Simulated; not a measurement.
Born–Oppenheimer molecular dynamics of CH6AlF3 (11 atoms, charge 0, multiplicity 1). It starts from a rough guess of a transition structure, not a stationary point.

The calculation used UKS PBE0-D4/6-31G.

```
ensemble                      : NVE (velocity Verlet)
time step                     : 0.5 fs
steps asked                   : 150
starting velocities drawn for : 1000 K
seed                          : 65036
```

First frame:

```xyz
11
Properties=species:S:1:pos:R:3
Al -0.528 0.208 0.176
H 0.333 -1.428 0.945
C -1.137 0.133 -1.692
F -1.216 0.706 1.582
H 1.859 0.506 1.322
F 1.345 1.142 0.445
H 1.091 -1.111 1.482
F 2.006 -0.489 1.971
H -2.148 0.525 -1.828
H -1.134 -0.895 -2.058
H -0.473 0.702 -2.346
```

(1) How far do the bonds stretch over the last three quarters of this one trajectory? (Pairs bonded in most of those frames.)

Answers

(1) 
```tsv
bond	mean (Å)	spread (Å)	shortest	longest
Al1–C3	1.951	0.060	1.86	2.05
Al1–F4	1.789	0.126	1.56	1.94
Al1–F6	1.754	0.145	1.55	1.97
H2–H7	0.758	0.047	0.68	0.85
C3–H9	1.098	0.026	1.06	1.15
C3–H10	1.112	0.065	1.01	1.20
C3–H11	1.100	0.012	1.08	1.13
H5–F8	0.993	0.089	0.85	1.14
```

Pairs bonded in part of these frames only: H5–F8 89 %.

Mean temperature of the second half: 1207 K. The conserved energy stayed within 0.77 meV per atom of its start (net change -0.47 meV per atom), so the integration is sound. A run of 0.075 ps of so small a system gives no equilibrium averages. The orbitals were unrestricted but ended closed-shell. Limits of this set-up: no polarisation functions.

Time of the run: 11 min on 1 thread of Arm Neoverse V1, on a shared host, peak memory 0.19 GiB.
